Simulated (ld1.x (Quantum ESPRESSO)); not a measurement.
# Scattering properties, PAW potential for Np (Z = 93)

* Element: neptunium (Np)
* Generator: ld1.x (Quantum ESPRESSO) 7.5
* Type: PAW
* Functional: BLYP
* Relativity: scalar-relativistic
* Frozen core: [Xe] 4f14 5d10
* Valence charge: 15
* Reference configuration: 5f4 6s2 6p6 6d1 7s2 7p0
* Partial waves: 6s (bound): rcut 1.80, rcutus 2.40 bohr; 7s (bound): rcut 1.80, rcutus 2.40 bohr; 6p (bound): rcut 2.35, rcutus 2.95 bohr; 7p (bound, empty): rcut 2.35, rcutus 2.95 bohr; 6d (bound): rcut 2.85, rcutus 3.55 bohr; 6d channel at 2.1 Ry: rcut 2.85, rcutus 3.55 bohr; 5f (bound): rcut 1.55, rcutus 1.65 bohr; 5f channel at 1.6 Ry: rcut 1.55, rcutus 1.65 bohr
* Local potential: all-electron potential smoothed inside 1.85 bohr (lloc = -1)
* Core correction: Bessel-smoothed model core inside 1.20 bohr
* Augmentation charge: PSQ, inside the norm-conserving radii

The phase is arctan(r·u′/u) with u = r·R(r), unwrapped; energies in Ry, scanned from -6 to 5 Ry. A pole is an energy at which the radial function vanishes at the test radius. The pseudo phase is shifted by a multiple of π to meet the all-electron one at the reference energy, and phase errors are pseudo minus all-electron; the curves can meet again beyond the range given. Levels narrower than the energy grid can be missing from the lists of poles. Where the grid stepped over a known ghost or core level, its pole and its step of π were put in at the level’s energy.

Question: For each channel, where are the poles, and over which energies does the pseudopotential scatter like the atom?

Answer:

```csv
channel,radius (bohr),reference energy (Ry),"poles, all-electron","poles, pseudo",unbroken range about the reference energy with phases within 0.05 rad,phase error 1 Ry above the reference energy (rad)
s,3.85,-0.31,"-3.64, 0.64","-3.64, -1.39, 0.64",-1.4 to 2.4,+0.000
p,3.85,-0.08,"-1.71, 1.71","-2.71, -1.71, 1.36, 4.72",-2.6 to 1.2,-0.042
d,3.85,-0.15,"0.21, 3.45","0.20, 3.31",below 3.8,-0.006
f,3.85,-0.30,"-0.27, 2.23","-0.27, 2.23",the whole range,+0.000
```

Note: ghost state, extra bound levels that the all-electron valence spectrum of the same l lacks: s at -18.9 eV (p not tested). A true bound ghost makes a file unfit for plane-wave use. Its overlap operator is not positive definite in a basis up to 400 Ry (lowest eigenvalue p -0.20), so the file is unfit for use: the generalised eigenproblem breaks down once the basis is large enough, and its test numbers describe a broken file.

Phases in the d channel:

| E (Ry) | all-electron | pseudo |
| --- | --- | --- |
| -6.00 | 1.464 | 1.464 |
| -5.74 | 1.461 | 1.461 |
| -5.48 | 1.459 | 1.458 |
| -5.22 | 1.456 | 1.456 |
| -4.96 | 1.453 | 1.452 |
| -4.70 | 1.449 | 1.449 |
| -4.44 | 1.446 | 1.446 |
| -4.18 | 1.442 | 1.442 |
| -3.92 | 1.437 | 1.437 |
| -3.66 | 1.433 | 1.432 |
| -3.40 | 1.427 | 1.427 |
| -3.14 | 1.421 | 1.420 |
| -2.88 | 1.414 | 1.413 |
| -2.62 | 1.405 | 1.405 |
| -2.36 | 1.396 | 1.395 |
| -2.10 | 1.384 | 1.383 |
| -1.84 | 1.369 | 1.369 |
| -1.58 | 1.351 | 1.349 |
| -1.32 | 1.325 | 1.323 |
| -1.06 | 1.286 | 1.284 |
| -0.80 | 1.218 | 1.216 |
| -0.54 | 1.055 | 1.052 |
| -0.28 | 0.193 | 0.191 |
| -0.02 | -1.328 | -1.329 |
| 0.24 | -1.591 | -1.593 |
| 0.50 | -1.705 | -1.708 |
| 0.76 | -1.801 | -1.806 |
| 1.02 | -1.930 | -1.938 |
| 1.28 | -2.189 | -2.206 |
| 1.54 | -2.959 | -2.989 |
| 1.80 | -3.996 | -4.001 |
| 2.06 | -4.363 | -4.363 |
| 2.32 | -4.508 | -4.509 |
| 2.58 | -4.586 | -4.589 |
| 2.84 | -4.637 | -4.642 |
| 3.10 | -4.673 | -4.683 |
| 3.36 | -4.703 | -4.720 |
| 3.62 | -4.729 | -4.759 |
| 3.88 | -4.753 | -4.813 |
| 4.14 | -4.779 | -4.922 |
| 4.40 | -4.808 | -5.542 |
| 4.66 | -4.843 | -7.513 |
| 4.92 | -4.892 | -7.723 |

The phases are scanned on a grid, which can step over a narrow ghost, so a range of agreement may be shorter than given.

The calculation behind this took 3.6 s of wall time on one thread (processor not recorded).
